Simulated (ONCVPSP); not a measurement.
# PBEsol ONCV dataset for chromium, scalar-relativistic all-electron reference.

* Element: chromium (Cr)
* Generator: ONCVPSP 4.0.1
* Type: optimised norm-conserving Vanderbilt (ONCV)
* Functional: PBEsol
* Relativity: scalar-relativistic
* Frozen core: [Ne]
* Valence charge: 14
* Reference configuration: 3s2 3p6 3d5 4s1
* Partial waves: 3s+4s: rc 1.80 bohr, ncon 4, nbas 8, qcut 6.6 1/bohr, 2 projectors; 3p: rc 1.00 bohr, ncon 3, nbas 7, qcut 9.1 1/bohr, 2 projectors, debl 1.2 Ha; 3d: rc 1.55 bohr, ncon 3, nbas 7, qcut 8 1/bohr, 3 projectors, debl 3 Ha
* Local potential: polynomial inside 0.75 bohr (lpopt 4, dvloc0 2 Ha)
* Core correction: Teter function, fcfact 5.75, rcfact 1.05

In the p channel the program set the typed energies aside and used -1.666, 0.250 Ha.

All-electron outer shells of the reference configuration (PBEsol, scalar-relativistic, ld1.x):

| shell | level (eV) | outermost node (bohr) | outermost maximum (bohr) |
| --- | --- | --- | --- |
| 2p | -560.29 | – | 0.20 |
| 3s | -73.77 | 0.36 | 0.78 |
| 3p | -45.34 | 0.33 | 0.80 |
| 4s | -4.02 | 1.12 | 2.74 |
| 3d | -2.93 | – | 0.84 |

Calculated quality:

| Quantity | Value |
| --- | --- |
| Cutoffs needed | 29 Ha and 51 Ha (the cutoffs (Ha) at which the residual kinetic energy of the hardest occupied pseudo-wave falls to 1 and 0.1 mHa per electron) |
| Ghost test | no bound ghost flagged; no localised positive-energy state flagged |
| Configuration tests | 1 of 4 tests not solved or not reliable |
| rms error of d²Exc/dni dnj | 3.10 mHa without and 1.03 mHa with the model core |

Generation and tests took about 3.4 s on one core of a shared server CPU.
